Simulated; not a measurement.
Abridged output of a molecular run:

```
Functional definition: HF
1489 factors; integrals over basis functions are off by at most 1.3e-3 eV
mean field evaluation 1: about -70150.8033 eV, gradient 3.6e1 eV
mean field evaluation 2: about -70151.0403 eV, gradient 3.6e1 eV
mean field evaluation 4: about -70154.2208 eV, gradient 4.6e0 eV
mean field evaluation 8: about -70154.2908 eV, gradient 2.9e-1 eV
mean field evaluation 16: about -70154.2914 eV, gradient 1.5e-6 eV
mean field -70154.29138365 eV, -2578.1226560627 hartree, gradient 1.5e-6 eV, S^2 0.000000; 0 other end points of the search recorded, 0 dependent functions left out; unrestricted orbitals would lower it
13 core orbitals not correlated: weight in the atoms' cores, before any rotation towards them, 1.000 or more for the frozen orbitals, at most 0.000 for the correlated occupied ones
reference -70154.29138365 eV, -2578.1226560627 hartree; 19, 19 occupied and 210, 210 virtual orbitals, 1489 factors
second order -25.42068406 eV of doubles, -0.00000000 eV of singles
cycle   1  -25.33085511 eV  change    9.0e-2 eV  update   1.3e-1
cycle   2  -26.03779949 eV  change   -7.1e-1 eV  update   4.2e-2
cycle   3  -26.21917983 eV  change   -1.8e-1 eV  update   2.6e-2
cycle   4  -26.19095699 eV  change    2.8e-2 eV  update   9.1e-3
cycle   5  -26.18984773 eV  change    1.1e-3 eV  update   4.5e-3
cycle   6  -26.19177760 eV  change   -1.9e-3 eV  update   1.4e-3
cycle   7  -26.19099239 eV  change    7.9e-4 eV  update   6.1e-4
cycle   8  -26.19123285 eV  change   -2.4e-4 eV  update   2.5e-4
cycle   9  -26.19142138 eV  change   -1.9e-4 eV  update   9.0e-5
cycle  10  -26.19136267 eV  change    5.9e-5 eV  update   3.4e-5
cycle  11  -26.19138092 eV  change   -1.8e-5 eV  update   1.3e-5
perturbative correction -1.15334032 eV, -0.0423844749 hartree
Total energy: -70181.63610489 eV, -2579.1275560331 hartree
```

Its atoms:

Cartesian coordinates in Å:
```
C 1.105 0.583 -0.552
B 0.066 -0.534 -0.829
O -0.819 -1.031 0.111
C -1.281 -0.492 1.228
Se -1.732 1.185 1.494
H 0.793 1.484 -1.094
H 1.226 0.860 0.496
H 2.074 0.301 -0.976
H -0.006 -1.108 -1.876
H -1.424 -1.249 1.999
```

**Question.** Which basis set was used?
A. def2-SVPD
B. def2-TZVPP
C. def2-TZVPPD
D. cc-pV(Q+d)Z

**Answer.** B. It gives 242 functions.

**Question.** Write the keys of the input that set method, charge and spin (a neutral closed shell needs none for the last two).

**Answer.** 
```yaml
correlation: {method: ccsd_t}
```

Wall time of a run on this molecule (10 atoms): CCSD(T)/def2-TZVPP single point, 2.2 min. It ran on 4 threads of Intel Xeon Platinum 8175M. The host was shared with other jobs. The program was a development build.
